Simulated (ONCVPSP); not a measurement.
**Building the ONCV potential for Ni (Z = 28) (LDA (Perdew-Wang 92), scalar-relativistic).**

The input file (ONCVPSP 4.0.1):

```
# ATOM AND REFERENCE CONFIGURATION
# atsym  z   nc   nv     iexc    psfile
  Ni 28.00    3    5  -001012      upf
#
#   n    l    f
    1    0    2.00
    2    0    2.00
    2    1    6.00
    3    0    2.00
    3    1    6.00
    3    2    8.00
    4    0    1.75
    4    1    0.25
#
# PSEUDOPOTENTIAL AND OPTIMIZATION
# lmax
    2
#
#   l,   rc,      ep,       ncon, nbas, qcut
    0    1.30    0.00    5    9   11.80
    1    1.40    0.00    3    7   11.00
    2    1.20    0.00    3    8   14.90
#
# LOCAL POTENTIAL
# lloc, lpopt,  rc(5),   dvloc0
    4    5    1.10    1.00
#
# VANDERBILT-KLEINMAN-BYLANDER PROJECTORs
# l, nproj, debl
    0    2    2.70
    1    3    3.90
    2    3    3.80
#
# MODEL CORE CHARGE
# icmod, fcfact, rcfact
    3    2.50    1.15
#
# LOG DERIVATIVE ANALYSIS
# epsh1, epsh2, depsh
   -6.00    5.00    0.04
#
# OUTPUT GRID
# rlmax, drl
    6.00    0.01
#
# TEST CONFIGURATIONS
# ncnf
    4
# nvcnf
#   n    l    f
    5
    3    0    2.00
    3    1    6.00
    3    2    8.00
    4    0    2.00
    4    1    0.00
#
    5
    3    0    2.00
    3    1    6.00
    3    2    8.00
    4    0    1.00
    4    1    0.00
#
    5
    3    0    2.00
    3    1    6.00
    3    2    8.00
    4    0    0.00
    4    1    0.00
#
    5
    3    0    2.00
    3    1    6.00
    3    2    8.00
    4    0    1.50
    4    1    0.00
#
```

Command:

```bash
oncvpsp.x < Ni.dat > Ni.out
```

Output (shortened: citation, most of the input echo, consistency checks and plot data are left out):

```
ONCVPSP  (Optimized Norm-Conservinng Vanderbilt PSeudopotential)
scalar-relativistic version 4.0.1

#   n    l    f        energy (Ha)
    1    0    2.00    -3.0118442E+02
    2    0    2.00    -3.6026545E+01
    2    1    6.00    -3.1040639E+01
    3    0    2.00    -4.0802116E+00
    3    1    6.00    -2.6381670E+00
    3    2    8.00    -3.5485280E-01
    4    0    1.75    -2.2800027E-01
    4    1    0.25    -5.9193000E-02

Reference configufation results
  iterations    35
  all-electron total energy (Ha)   -1.51801819D+03

Begin loop to  construct optimized pseudo wave functions
and semi-local pseudopoentials for all angular momenta

Calculating optimized projector #   1

 for l=   0

    Fraction of norm inside rc  0.959695
    Optimizing pswf for qcut=  11.79 a_B^-1,  ecut=  69.50 Ha
    Residual kinetic energy error=  3.06D-07 Ha

    Energy error per electron        Cutoff
         Ha          eV             Ha
         0.01000     0.27211       34.59
         0.00100     0.02721       45.43
         0.00010     0.00272       54.08
         0.00001     0.00027       60.86

Calculating optimized projector #   2

 for l=   0

    Fraction of norm inside rc  0.047492
    Optimizing pswf for qcut=  11.79 a_B^-1,  ecut=  69.50 Ha
    Residual kinetic energy error=  1.16D-07 Ha

    Energy error per electron        Cutoff
         Ha          eV             Ha
         0.01000     0.27211       20.46
         0.00100     0.02721       37.38
         0.00010     0.00272       48.63
         0.00001     0.00027       57.07

   Wellstate for l =  1  n =  6
     eigenvalue =   3.8408
     asymptotic potential =   4.3408
     half-point radius =  3.1405

Calculating optimized projector #   1

 for l=   1

    Fraction of norm inside rc  0.954086
    Optimizing pswf for qcut=  11.00 a_B^-1,  ecut=  60.54 Ha
    Residual kinetic energy error=  3.33D-08 Ha

    Energy error per electron        Cutoff
         Ha          eV             Ha
         0.01000     0.27211       30.43
         0.00100     0.02721       38.23
         0.00010     0.00272       44.88
         0.00001     0.00027       50.38

Calculating optimized projector #   2

 for l=   1

    Fraction of norm inside rc  0.018600
    Optimizing pswf for qcut=  11.00 a_B^-1,  ecut=  60.54 Ha
    Residual kinetic energy error=  2.93D-09 Ha

    Energy error per electron        Cutoff
         Ha          eV             Ha
         0.01000     0.27211       17.85
         0.00100     0.02721       27.76
         0.00010     0.00272       36.43
         0.00001     0.00027       43.65

Calculating optimized projector #   3

 for l=   1

    Fraction of norm inside rc  0.090805
    Optimizing pswf for qcut=  11.00 a_B^-1,  ecut=  60.54 Ha
    Residual kinetic energy error=  6.70D-08 Ha

    Energy error per electron        Cutoff
         Ha          eV             Ha
         0.01000     0.27211       27.06
         0.00100     0.02721       36.27
         0.00010     0.00272       44.02
         0.00001     0.00027       50.54

   Wellstate for l =  2  n =  5
     eigenvalue =   3.4451
     asymptotic potential =   3.9451
     half-point radius =  2.6178

   Wellstate for l =  2  n =  6
     eigenvalue =   7.2451
     asymptotic potential =   7.7451
     half-point radius =  2.4511

Calculating optimized projector #   1

 for l=   2

    Fraction of norm inside rc  0.722055
    Optimizing pswf for qcut=  14.90 a_B^-1,  ecut= 110.95 Ha
    Residual kinetic energy error=  2.05D-07 Ha

    Energy error per electron        Cutoff
         Ha          eV             Ha
         0.01000     0.27211       63.13
         0.00100     0.02721       75.94
         0.00010     0.00272       86.64
         0.00001     0.00027       94.83

Calculating optimized projector #   2

 for l=   2

    Fraction of norm inside rc  0.086703
    Optimizing pswf for qcut=  14.90 a_B^-1,  ecut= 110.95 Ha
    Residual kinetic energy error=  1.49D-07 Ha

    Energy error per electron        Cutoff
         Ha          eV             Ha
         0.01000     0.27211       62.53
         0.00100     0.02721       77.27
         0.00010     0.00272       88.88
         0.00001     0.00027       98.28

Calculating optimized projector #   3

 for l=   2

    Fraction of norm inside rc  0.097209
    Optimizing pswf for qcut=  14.90 a_B^-1,  ecut= 110.95 Ha
    Residual kinetic energy error=  1.17D-06 Ha

    Energy error per electron        Cutoff
         Ha          eV             Ha
         0.01000     0.27211       69.58
         0.00100     0.02721       84.24
         0.00010     0.00272       95.26
         0.00001     0.00027      103.94

Construct Vanderbilt / Kleinmman-Bylander projectors

B matrix Hermiticity error, ll=   0
   1   2    4.2242E-04

  Orthonormal projector coefficients  1.0499E+01 -3.3863E-01

B matrix Hermiticity error, ll=   1
   1   2    1.5842E-04
   1   3    6.9136E-04
   2   3   -9.1148E-05

  Orthonormal projector coefficients -2.4808E+00  1.1309E+00 -2.2575E-01

B matrix Hermiticity error, ll=   2
   1   2   -4.1010E-04
   1   3    5.0981E-04
   2   3    2.5158E-04

  Orthonormal projector coefficients -1.8959E+01 -7.8429E+00 -1.2598E+00

Model core correction analysis
  based on d2Exc/dn_idn_j

d2excae - all-electron derivatives

   -4.135417D-02   -3.876799D-02   -2.913885D-02   -2.246180D-03
   -7.921189D-04
   -3.876811D-02   -3.728802D-02   -2.858758D-02   -2.721670D-03
   -9.354998D-04
   -2.913914D-02   -2.858777D-02   -2.602044D-02   -6.979290D-03
   -2.910391D-03
   -2.246175D-03   -2.721599D-03   -6.977952D-03   -2.979747D-02
   -2.355896D-02
   -7.921303D-04   -9.355023D-04   -2.909519D-03   -2.352293D-02
   -3.430937D-02

d2excps - pseudofunction derivatives with no core correction

   -4.547406D-02   -4.173365D-02   -3.276348D-02   -2.609064D-03
   -9.124945D-04
   -4.173390D-02   -3.984136D-02   -3.230585D-02   -2.923487D-03
   -1.013730D-03
   -3.276380D-02   -3.230604D-02   -2.845355D-02   -7.120333D-03
   -2.985071D-03
   -2.609112D-03   -2.923424D-03   -7.118999D-03   -2.982472D-02
   -2.356621D-02
   -9.125152D-04   -1.013735D-03   -2.984201D-03   -2.353018D-02
   -3.431316D-02

rms 2nd derivative error    2.013646E-03

rmatch, rhocmatch    0.3735   61.0408

Teter function model core charge with specified parameters

d2excps - pseudofunction derivatives with core correction

   -4.231286D-02   -4.009653D-02   -3.199094D-02   -2.396226D-03
   -8.633712D-04
   -4.009659D-02   -3.882012D-02   -3.176556D-02   -2.814678D-03
   -9.835733D-04
   -3.199116D-02   -3.176573D-02   -2.813979D-02   -7.069773D-03
   -2.969390D-03
   -2.396223D-03   -2.814609D-03   -7.068438D-03   -2.981037D-02
   -2.356294D-02
   -8.633833D-04   -9.835770D-04   -2.968520D-03   -2.352690D-02
   -3.431227D-02

rms 2nd derivative error    1.383562E-03

Pseudoatom total energy -168.405257

Diagnostic tests using Vanderbilt-Kleinman-Bylander pseudopotentials
  1 or more projectors used as specified by nproj input data

   l    rcore       rmatch      e in        delta e   norm test  slope test

   0   1.3038628   1.3434509  -4.0802116   0.0000010   1.0002523   1.0002319
   0   1.3038628   1.3434509  -0.2280003   0.0000047   1.0000355   1.0000311

   1   1.4009017   1.4434361  -2.6381670  -0.0000009   1.0001854   1.0001824
   1   1.4009017   1.4434361  -0.0591930   0.0000058   1.0001192   1.0000505
   1   1.4009017   1.4434361   3.8408070   0.0004323   1.0002906   1.0002906

   2   1.2063078   1.2429339  -0.3548528  -0.0000114   1.0001408   1.0001423
   2   1.2063078   1.2429339   3.4451472   0.0000703   1.0003290   1.0003290
   2   1.2063078   1.2429339   7.2451472   0.0001792   1.0004598   1.0004598

 Testing for bound ghosts
   n   l    E NL Schr. Eq   E Basis Diag.   E Cutoff

   1   0       -4.080211       -4.080209    206.30
   2   0       -0.227996       -0.101913    206.30

   2   1       -2.638168       -2.638163    155.10
   3   1       -0.059187        0.139515    155.10

   3   2       -0.354864       -0.348377    304.55

 Testing for highly-localized positive-energy ghosts
       l    <radius>/rc     E Basis Diag.   E Cutoff

Test configuration 0

   n   l     f        eae           eps        diff
   1   0  2.0000 -301.18442383
   2   0  2.0000  -36.02654524
   2   1  6.0000  -31.04063895
   3   0  2.0000   -4.08021164   -4.08021063    1.01D-06
   3   1  6.0000   -2.63816703   -2.63816790   -8.66D-07
   3   2  8.0000   -0.35485280   -0.35486424   -1.14D-05
   4   0  1.7500   -0.22800027   -0.22799561    4.66D-06
   4   1  0.2500   -0.05919300   -0.05918720    5.80D-06

    Total energies and differences
      AE_ref= -1.51801819D+03  AE_tst= -1.51801819D+03  dif=  0.00D+00
      PS_ref= -1.68405257D+02  PS_tst= -1.68405257D+02  dif= -1.62D-12
      PSP excitation error=  1.62D-12

Test configuration 1

   n   l     f        eae           eps        diff
   1   0  2.0000 -301.16499621
   2   0  2.0000  -36.00806778
   2   1  6.0000  -31.02210308
   3   0  2.0000   -4.06083458   -4.06084852   -1.39D-05
   3   1  6.0000   -2.61874951   -2.61876176   -1.22D-05
   3   2  8.0000   -0.33590010   -0.33588458    1.55D-05
   4   0  2.0000   -0.21533508   -0.21533565   -5.64D-07

    Total energies and differences
      AE_ref= -1.51801819D+03  AE_tst= -1.51806003D+03  dif= -4.18D-02
      PS_ref= -1.68405257D+02  PS_tst= -1.68447108D+02  dif= -4.19D-02
      PSP excitation error=  4.83D-06

Test configuration 2

   n   l     f        eae           eps        diff
   1   0  2.0000 -301.50453291
   2   0  2.0000  -36.34041251
   2   1  6.0000  -31.35507187
   3   0  2.0000   -4.39856387   -4.39839872    1.65D-04
   3   1  6.0000   -2.95686622   -2.95673644    1.30D-04
   3   2  8.0000   -0.67117590   -0.67132694   -1.51D-04
   4   0  1.0000   -0.49632983   -0.49627078    5.90D-05

    Total energies and differences
      AE_ref= -1.51801819D+03  AE_tst= -1.51770746D+03  dif=  3.11D-01
      PS_ref= -1.68405257D+02  PS_tst= -1.68094521D+02  dif=  3.11D-01
      PSP excitation error= -5.79D-06

Test configuration 3

psatom: WARNING lschvkbb convergence error n,l,iter=   3   1   4
ea(ii),et,emin,emax -6.388207E-02 -7.027028E-02 -7.027028E-02 -7.027028E-02
run_config: WARNING for fully non-local PS atom, stg. 1
 WARNING no output for configuration 4

Test configuration 4

   n   l     f        eae           eps        diff
   1   0  2.0000 -301.32696939
   2   0  2.0000  -36.16692575
   2   1  6.0000  -31.18123149
   3   0  2.0000   -4.22221338   -4.22213884    7.45D-05
   3   1  6.0000   -2.78033009   -2.78027596    5.41D-05
   3   2  8.0000   -0.49634949   -0.49640724   -5.78D-05
   4   0  1.5000   -0.35100483   -0.35098303    2.18D-05

    Total energies and differences
      AE_ref= -1.51801819D+03  AE_tst= -1.51791892D+03  dif=  9.93D-02
      PS_ref= -1.68405257D+02  PS_tst= -1.68305990D+02  dif=  9.93D-02
      PSP excitation error= -4.65D-06
```

The run took about 4.4 s on one core of a shared server CPU.
